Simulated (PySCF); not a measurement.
From one molecule to another.

First species: C5H6NO2S (charge -1).
SMILES: `C/N=C\C(=C/[S-])C(=O)O`

Second species: C₅H₆NO₂S (charge -1).
SMILES with atom numbers: `[CH2:1]=[N:2]/[C:3](=[CH:4]/[C:5](=[O:6])[S-:7])[O:8][CH3:9]` (hydrogens: H10, H11 on C1; H12 on C4; H13, H14, H15 on C9)

Levels: wB97X-D/def2-SVPD for HOMO energy, LUMO energy, HOMO–LUMO gap, static isotropic polarisability and electronic spatial extent ⟨r²⟩ about the centre of nuclear charge; TDDFT wB97X-D/def2-SVPD for lowest singlet excitation; TDA wB97X-D/def2-SVPD for lowest triplet excitation (Tamm–Dancoff); GFN2-xTB for rotational constant A and rotational constant C. Geometries: GFN2-xTB. Each species is one conformer at its optimised geometry, gas phase, non-relativistic unless stated; the electronic structure was computed with PySCF and density fitting.

Dipoles, sizes and rotational constants follow the conformer. The torsions of the flexible species, by atom-mapped SMILES:
- `[CH3:1]/[N:2]=[CH:3]\[C:4](=[CH:5]/[S-:6])[C:7](=[O:8])[OH:9]`: N2–C3–C4–C5 -146°, C3–C4–C7–O8 -165°, H–O9–C7–C4 178°
- `[CH2:1]=[N:2]/[C:3](=[CH:4]/[C:5](=[O:6])[S-:7])[O:8][CH3:9]`: C1–N2–C3–C4 180°, C3–C4–C5–O6 58°, N2–C3–O8–C9 129°

```json
{"property": "HOMO energy", "column X": "-3.40 eV", "column Y": "-3.02 eV"}
{"property": "LUMO energy", "column X": "4.37 eV", "column Y": "3.69 eV"}
{"property": "HOMO–LUMO gap", "column X": "7.77 eV", "column Y": "6.71 eV"}
{"property": "lowest singlet excitation", "column X": "3.06 eV", "column Y": "3.07 eV"}
{"property": "lowest triplet excitation (Tamm–Dancoff)", "column X": "2.63 eV", "column Y": "2.25 eV"}
{"property": "static isotropic polarisability", "column X": "121.4 au", "column Y": "130.8 au"}
{"property": "electronic spatial extent ⟨r²⟩ about the centre of nuclear charge", "column X": "1574 bohr²", "column Y": "1641 bohr²"}
{"property": "rotational constant A", "column X": "1.900 GHz", "column Y": "2.350 GHz"}
{"property": "rotational constant C", "column X": "0.713 GHz", "column Y": "0.684 GHz"}
```

Q: Which column belongs to which species?

A: Column X is the first species and column Y the second. The first has 15 atoms and 76 electrons, the second 15 and 76.

Q: How does each property change from the first species to the second?

A: HOMO energy +0.38 eV; LUMO energy -0.68 eV; HOMO–LUMO gap -1.06 eV; lowest singlet excitation +0.01 eV; lowest triplet excitation (Tamm–Dancoff) -0.38 eV; static isotropic polarisability +9.4 au; electronic spatial extent ⟨r²⟩ about the centre of nuclear charge +67 bohr²; rotational constant A +0.450 GHz; rotational constant C -0.029 GHz.

On the first: The polarisability is 17.99 Å³ as a volume (1 au = 0.148185 Å³), or 1.60 au for each of the 76 electrons. 1 of the 8 computed singlets lies in the visible range (750 to 380 nm, 1.65 to 3.26 eV), with an oscillator strength of 0.002.

On the second: The vertical singlet–triplet gap S1 − T1 is 0.82 eV (TDDFT singlet less Tamm–Dancoff triplet; S1: HOMO→LUMO, weight 0.72; T1: HOMO→LUMO, weight 0.75). The principal polarisabilities are 81.2, 111.3 and 200.1 au; their mean is the isotropic value.

Of two timed runs behind this (TDDFT wB97X-D/def2-SVPD; inputs of 15 atoms), the shorter needed 70 s of wall time and the longer 1.8 min, on one thread of Arm Neoverse N1 or Arm Neoverse V1. The hosts were shared, so the times are rough.
